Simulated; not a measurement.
A set of 12 reactions (hydrogenolysis), with CCSD(T)/CBS values in kJ/mol:

```
                                               reaction     ΔE
      `C=C(S)[CH2][GaH2]` + H₂ → `[CH3][GaH2]` + `C=CS`  -30.4
  `[Cl][Al]([Cl])[GeH3]` + H₂ → `[Cl][AlH][GeH3]` + HCl  150.2
        `B[SiH2]B[SiH2]C` + H₂ → `C[SiH2]B[SiH3]` + BH₃  -25.8
`[OH][GaH][CH2][AlH2]` + H₂ → `[AlH2][CH2][GaH2]` + H₂O   53.0
                 `CN[SiH](C)N` + H₂ → `CN[SiH2]N` + CH₄  -19.0
         `[SiH3][Se][GeH3]` + H₂ → `[GeH3][SeH]` + SiH₄   48.4
        `CO[Si](S)(Cl)OC` + H₂ → `CO[SiH](S)Cl` + CH₃OH  101.5
                        `C#CC(C)C` + H₂ → `C#CCC` + CH₄  -62.7
  `F[SiH2]C#C[SiH2]Cl` + H₂ → `C#C[SiH2]F` + `[SiH3]Cl`   17.0
`N[SiH2][SiH2][SiH3]` + H₂ → `[SiH3][SiH2][SiH3]` + NH₃   16.4
                   `C[Se]B(O)O` + H₂ → `C[SeH]` + `OBO`   34.6
                          `C=CBBr` + H₂ → `BBr` + `C=C`   13.1
```

Gas-phase electronic energies from the program, PBE0-D4/def2-TZVP geometries. CCSD(T)/CBS adds triple-zeta CCSD(T) − MP2 to the extrapolated MP2 energy (def2 sets, frozen cores). This one scheme is used for every species. DFT in def2-TZVPP. B3LYP here is the variant with VWN-RPA as its local correlation; programs differ in this. For Br, Ga, Ge, Se outer-core shells are correlated without core-valence functions, which leaves a few kJ/mol of doubt a bond. Scalar relativity is left out up to krypton. Each species was taken in one conformer, which may not be the lowest. Close contacts that the SMILES don't draw, and that count in the energies: Ga···S 2.69 Å in `C=C(S)[CH2][GaH2]`.

Give the mean, mean absolute and largest difference (level minus CCSD(T)/CBS, kJ/mol) for: PBE-D4, r2SCAN-D4, PBE0-D4, B3LYP-D4, ωB97X-V, PBE, PBE0, HF/def2-TZVPP, MP2/def2-TZVPP, CCSD/def2-TZVPP, HF/def2-QZVPP, MP2/def2-QZVPP, MP2/CBS(def2), CCSD/CBS(def2). (An estimate is asked.)

The calculation gave: 
```tsv
level	mean	mean absolute	largest
PBE-D4	1.9	4.7	17.7
r2SCAN-D4	3.3	4.0	9.7
PBE0-D4	-1.5	3.5	-7.3
B3LYP-D4	-2.1	2.9	-6.9
ωB97X-V	-4.0	4.0	-8.5
PBE	-4.8	7.5	-18.1
PBE0	-7.5	7.9	-16.5
HF/def2-TZVPP	-24.4	24.4	-49.0
MP2/def2-TZVPP	4.9	5.6	9.4
CCSD/def2-TZVPP	-7.5	7.5	-13.1
HF/def2-QZVPP	-24.6	24.6	-50.6
MP2/def2-QZVPP	6.2	6.7	9.7
MP2/CBS(def2)	7.3	7.6	11.5
CCSD/CBS(def2)	-5.1	5.1	-9.9
```

The largest T1 diagnostic in the set is 0.015, for `B[SiH2]B[SiH2]C` (customary mark 0.02).

CCSD(T)/CBS is a level of theory with its own doubt, and the functionals carry their triple-zeta basis error, so these figures describe this set and don't rank the functionals.

Wall-clock times of runs on species here (2 to 15 atoms): PBE-D4/def2-TZVPP single point (36 runs), 0.1 to 14 s each on 2 to 4 threads, plus one NVIDIA H100 GPU for one of the runs; r2SCAN-D4/def2-TZVPP single point (36 runs), 0.2 to 15 s each on 2 to 4 threads, plus one NVIDIA H100 GPU for one of the runs; PBE0-D4/def2-TZVP relaxation (36 runs), 0.15 s to 2.1 min each on 2 to 4 threads, plus one NVIDIA H100 GPU for 3 of the runs; PBE0-D4/def2-TZVP vibrational analysis (27 runs), 0.15 s to 4.4 min each on 2 to 4 threads, plus one NVIDIA H100 GPU for one of the runs. They ran on various AMD EPYC, Arm Neoverse and Intel Xeon processors (where recorded). Some hosts and some GPUs were shared, and the program was a development build.
